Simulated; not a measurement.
Reactions of C2H9BN2 (`CCNBN`).

Program: an electronic-structure code. Geometries: PBE0-D4/def2-TZVP. ΔE: electronic, gas phase. CBS: MP2 limit from def2 TZ/QZ plus the TZ coupled-cluster correction, frozen cores. This one scheme is used for every species. DFT in def2-TZVPP. B3LYP here is the variant with VWN-RPA as its local correlation; programs differ in this. def2 core potentials past Kr. For Br, Sn outer-core shells are correlated without core-valence functions, which leaves a few kJ/mol of doubt a bond. Scalar relativity is left out up to krypton. Each species was taken in one conformer, which may not be the lowest.

```
                                                        reaction  CCSD/CBS(def2) (kJ/mol)  MP2/CBS(def2) (kJ/mol)  ωB97M-V (kJ/mol)  B3LYP-D4 (kJ/mol)
`CCNBN` + `[NH2][SnH]([F])[Cl]` → `N[BH][SnH]([F])[Cl]` + `CCNN`                      244                     254               237                235
                           `CCNBN` + `NCOCN` → `NBOCN` + `CCNCN`                       -8                      -7                -4                 -3
                       `CCNBN` + `CC(C)CS` → `CC(C)BN` + `CCNCS`                      135                     139               134                133
                                  `CCNBN` + HBr → `NBBr` + `CCN`                       12                       9                15                 18
                                   `CCNBN` + H₂O → `NBO` + `CCN`                      -18                     -14               -21                -20
   `CCNBN` + `O[SiH](Br)O[SiH3]` → `CO[SiH](Br)O[SiH3]` + `CNBN`                       63                      68                61                 54
                             `CCNBN` + `NC=O` → `NBNC=O` + `CCN`                       16                      19                19                 20
```

**Question.** Give the CCSD(T)/CBS values in the same order. (An estimate is asked.)

**Answer.** The calculation gave: 242, -7, 135, 12, -17, 63, 16 kJ/mol.

Largest T1 diagnostic: 0.016, for `NC=O`.

Wall times of runs on species here (2 to 15 atoms): PBE0-D4/def2-TZVPP single point (20 runs), 0.2 to 17 s each on 2 to 4 threads, plus one NVIDIA H100 GPU for 2 of the runs; B97M-V/def2-TZVPP single point (14 runs), 0.55 to 20 s each on 2 to 4 threads; PBE0-D4/def2-TZVP relaxation (20 runs), 0.8 s to 4.5 min each on 2 to 4 threads, plus one NVIDIA H100 GPU for 2 of the runs; PBE0-D4/def2-TZVP vibrational analysis (14 runs), 0.8 s to 4.6 min each on 2 to 4 threads. They ran on various AMD EPYC, Arm Neoverse and Intel Xeon processors (where recorded). Some hosts and some GPUs were shared, and the program was a development build.
